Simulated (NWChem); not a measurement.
```tsv
	SMILES	formula	geometry optimised at
A	F[Si](F)F	SiF3, doublet	PBE0/def2-SVP, spin-unrestricted
B	F[S](F)F	SF3, doublet	PBE0/def2-SVP, spin-unrestricted
C	[F][Ge]([F])[F]	GeF3, doublet	PBE0/def2-SVP, spin-unrestricted
D	N[C]=S	CH2NS, doublet	PBE0/def2-SVP, spin-unrestricted
```

### Question
Rank by dipole moment, lowest first, as NWChem gives it at PBE/6-31G*. Flexible species stand in one conformer each, which need not be the lowest.

### Answer
B (0.65 D), A (1.10 D), C (1.66 D), D (3.97 D)
